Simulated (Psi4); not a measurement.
CrO4, charge -2, singlet, geometry from GFN2-xTB (such geometries of metal compounds can be far from the true shape) (a gas-phase anion, which may not be bound at this level).

The Psi4 input:
```
memory 2 GB

molecule mol {
-2 1
  Cr    0.000000    0.000000   -0.000000
  O     1.119118    0.636211   -1.006299
  O     0.749129   -0.805372    1.208309
  O    -0.956229   -1.031680   -0.831319
  O    -0.912019    1.200841    0.629310
}

set basis sto-3g
set reference rks

energy('blyp')
print_variables()
```

Problem. Predict the total energy from Psi4 with BLYP/STO-3G.

Solution. -1329.9663 Eh

Problem. Predict the number of basis functions from BLYP/STO-3G.

Solution. 38

Problem. Give the nuclear repulsion energy at the level BLYP/STO-3G.

Solution. 324.8821 Eh

A gas-phase anion may not be bound at this level; its values then depend on the basis.
